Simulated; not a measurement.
A set of 12 reactions (isomerisation), with CCSD(T)/CBS values in kJ/mol:

```tsv
reaction	ΔE
`CN=C=C=O` → `C#COC=N`	6.2
`CN1BC1` → `B/C=N/C`	59.1
`NC(F)([SiH3])[SiH3]` → `F[SiH2]NC[SiH3]`	-273.3
`C/C=C\CC` → `C=CC(C)C`	-0.3
`NC1(F)CO1` → `C/N=C(/O)F`	-78.6
`O=CCO` → `CC(=O)O`	-114.1
`C=C1NCO1` → `NC1CC1=O`	21.2
`Cc1ccc2ncccc2c1` → `Cc1ccc2ccccc2n1`	-8.1
`C=C(N)N` → `N/C=C\N`	24.8
`[SeH]C1C[SiH2]1` → `C1[SiH2]C[Se]1`	-112.9
`CO[SiH](F)S` → `OC(F)[SiH2]S`	314.7
`C[SiH](N)[SiH2]O` → `C[SiH2][SiH](N)O`	-22.9
```

Computed with an electronic-structure code on PBE0-D4/def2-TZVP structures; ΔE is electronic, products minus reactants. CBS: MP2 limit from def2 TZ/QZ plus the TZ coupled-cluster correction, frozen cores. This one scheme is used for every species. Double bonds are as drawn, so ΔE can hold a change between cis and trans. DFT in def2-TZVPP. B3LYP here is the variant with VWN-RPA as its local correlation; programs differ in this. For Se outer-core shells are correlated without core-valence functions, which leaves a few kJ/mol of doubt a bond. Scalar relativity is left out up to krypton. Each species was taken in one conformer, which may not be the lowest. Close contacts that the SMILES don't draw, and that count in the energies: Se···Si 2.70 Å in `C1[SiH2]C[Se]1`.

Task: Give the mean, mean absolute and largest difference (level minus CCSD(T)/CBS, kJ/mol) for: r2SCAN-D4, PBE0-D4, B3LYP-D4, ωB97X-V, B2PLYP, PBE, r2SCAN, PBE0, HF/def2-TZVPP, MP2/def2-TZVPP, CCSD(T)/def2-TZVPP, HF/def2-QZVPP, MP2/def2-QZVPP, CCSD/CBS(def2). (Best estimate.)

Result: Computed: 
```
             level  mean  mean absolute  largest
         r2SCAN-D4   3.8            8.3     30.3
           PBE0-D4   3.2            8.1    -24.3
          B3LYP-D4   1.5            5.9     18.8
           ωB97X-V   1.9            5.1     14.7
            B2PLYP   0.8            3.8     14.0
               PBE   4.8           12.8     38.1
            r2SCAN   3.8            8.4     30.6
              PBE0   3.4            8.2    -23.2
     HF/def2-TZVPP  -4.5           12.5    -28.8
    MP2/def2-TZVPP   0.2            3.6      9.4
CCSD(T)/def2-TZVPP   0.2            2.1      6.4
     HF/def2-QZVPP  -4.5           12.9    -28.3
    MP2/def2-QZVPP   0.1            4.5     12.3
    CCSD/CBS(def2)  -0.8            2.4    -11.4
```

The largest T1 diagnostic in the set is 0.018, for `CN=C=C=O` (customary mark 0.02).

CCSD(T)/CBS is a level of theory with its own doubt, and the functionals carry their triple-zeta basis error, so these figures describe this set and don't rank the functionals.

Wall-clock times of runs on species here (8 to 20 atoms): PBE0-D4/def2-TZVPP single point (24 runs), 1.1 to 6.5 s each on 2 to 4 threads, plus one NVIDIA H100 GPU for 2 of the runs; wB97X-V/def2-TZVPP single point (24 runs), 2.8 to 11 s each on 2 to 4 threads, plus one NVIDIA H100 GPU for 2 of the runs; PBE0-D4/def2-TZVP relaxation (24 runs), 12 to 60 s each on 2 to 4 threads, plus one NVIDIA H100 GPU for 3 of the runs; PBE0-D4/def2-TZVP vibrational analysis (14 runs), 43 s to 4.2 min each on 2 to 4 threads. They ran on various AMD EPYC, Arm Neoverse and Intel Xeon processors (where recorded). Some hosts and some GPUs were shared, and the program was a development build.
